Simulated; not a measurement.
Problem. All-electron atom: Rg in [Rn] 5f14 6d10 7p1 (a chosen configuration; the ground configuration is not known). All-electron calculation, Dirac Kohn-Sham, PBE, spin-unpolarised, spherical densities, point nucleus; open shells fill j = l - 1/2 first. Program: a radial shooting solver on a logarithmic mesh with Libxc functionals.

Spin-orbit splittings of the eigenvalues, e(l+1/2) - e(l-1/2), with zeta = 2 splitting/(2l+1) and mean radii in bohr:

shell  occ.  splitting (eV)  zeta (eV)  <r> j=l-1/2  <r> j=l+1/2
2p        6               ?          ?      0.03180      0.04509
3p        6            2500       1667       0.1002       0.1239
3d       10           429.2      171.7       0.1056       0.1121
4p        6           709.3      472.8       0.2282       0.2716
4d       10           114.9      45.95       0.2631       0.2746
4f       14           33.64      9.613       0.2540       0.2594
5p        6           201.1      134.1       0.4696       0.5553
5d       10           28.42      11.37       0.5889       0.6148
5f       14           5.815      1.662       0.7236       0.7414
6p        6           40.20      26.80        1.022        1.266
6d       10           2.771      1.108        1.745        1.915
7p        1           2.022      1.348        3.427        5.213

Estimate the 2p splitting.

Solution. 10360 eV (zeta = 6904 eV).

Run time: the calculation behind this needed 0.19 s of wall time on one thread (processor not recorded).
